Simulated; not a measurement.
Reaction (formal exchange of groups at a B–C bond): `C=C(O)B(C)N` + `BNCS` → `BNB(C)N` + `C=C(O)CS`

Calculated with an electronic-structure code (gas phase, PBE0-D4/def2-TZVP geometries, no zero-point term in ΔE). CCSD(T)/CBS adds triple-zeta CCSD(T) − MP2 to the extrapolated MP2 energy (def2 sets, frozen cores). DFT in def2-TZVPP. One conformer a species, not always the lowest.

`C=C(O)B(C)N`:

```xyz
14

C    -0.713    0.014   -1.924
C    -0.929   -0.122   -0.615
O    -2.204   -0.425   -0.197
B     0.219   -0.061    0.457
C     1.564    0.711    0.204
N    -0.013   -0.715    1.674
H    -1.512   -0.096   -2.649
H     0.284    0.218   -2.288
H    -2.282   -0.193    0.732
H     2.075    0.316   -0.680
H     1.376    1.768   -0.005
H     2.263    0.650    1.041
H    -0.793   -1.330    1.836
H     0.666   -0.734    2.415
```

`BNCS`:

```xyz
10

B     0.809    0.633   -1.386
N    -0.197    0.124   -0.577
C    -0.013   -0.605    0.644
S    -0.563    0.258    2.150
H     1.949    0.448   -1.068
H     0.506    1.231   -2.375
H    -1.163    0.288   -0.815
H     1.054   -0.777    0.786
H    -0.511   -1.575    0.613
H    -1.869   -0.025    2.028
```

`BNB(C)N`:

Cartesian coordinates in Å:
```
B -0.760 0.175 -2.057
N -0.816 0.266 -0.665
B 0.208 -0.059 0.326
C -0.126 0.135 1.853
N 1.455 -0.533 -0.093
H -1.710 0.489 -2.716
H 0.240 -0.219 -2.592
H -1.684 0.603 -0.274
H -1.002 -0.457 2.139
H 0.693 -0.146 2.519
H -0.379 1.179 2.065
H 2.183 -0.768 0.555
H 1.697 -0.666 -1.059
```

`C=C(O)CS`:

Z-matrix (Å, degrees):
```
C
S 1 1.818
C 1 1.487 2 113.4
H 1 1.092 2 109.0 3 123.2
H 1 1.089 2 105.6 3 -120.5
H 2 1.342 1 96.0 3 -61.1
O 3 1.357 1 111.0 2 67.4
C 3 1.330 1 124.4 2 -113.2
H 7 0.962 3 109.3 1 -177.6
H 8 1.080 3 120.4 1 0.9
H 8 1.084 3 121.9 1 -179.6
```

CCSD(T)/CBS gives -108.4 kJ/mol.

(1) Another level gave -105.6 kJ/mol. Which?
A. MP2/def2-TZVPP
B. PBE-D4/def2-TZVPP
C. PBE0/def2-TZVPP
D. HF/def2-TZVPP

Largest T1 diagnostic among the species: 0.013.

Answers

(1) C. PBE0 -105.6, MP2/def2-TZVPP -112.4, HF/def2-TZVPP -120.8, PBE-D4 -98.1 kJ/mol.

From PBE to PBE0 (25 % exact exchange), in def2-TZVPP and without D4, ΔE moves by −7.7 kJ/mol. In def2-TZVPP, CCSD(T) changes the Hartree–Fock value by +13.5 kJ/mol (the triples alone add +2.5 kJ/mol) and MP2 changes it by +8.4 kJ/mol.

CCSD(T)/CBS has its own doubt, a few kJ/mol and more with outer-core shells, so smaller differences from it don't rank the levels.

Wall-clock times of runs on species here (10 to 14 atoms): PBE-D4/def2-TZVPP single point (4 runs), 0.95 to 4 s each; PBE0-D4/def2-TZVPP single point (4 runs), 1.1 to 4.5 s each; PBE0-D4/def2-TZVP relaxation (4 runs), 10 to 46 s each; CCSD(T)/def2-TZVPP single point (4 runs), 39 s to 20 min each; PBE0-D4/def2-TZVP vibrational analysis (2 runs), 2.9 min each. They ran on 2 to 4 threads of various AMD EPYC, Arm Neoverse and Intel Xeon processors. The hosts were shared, so the times are rough. The program was a development build.
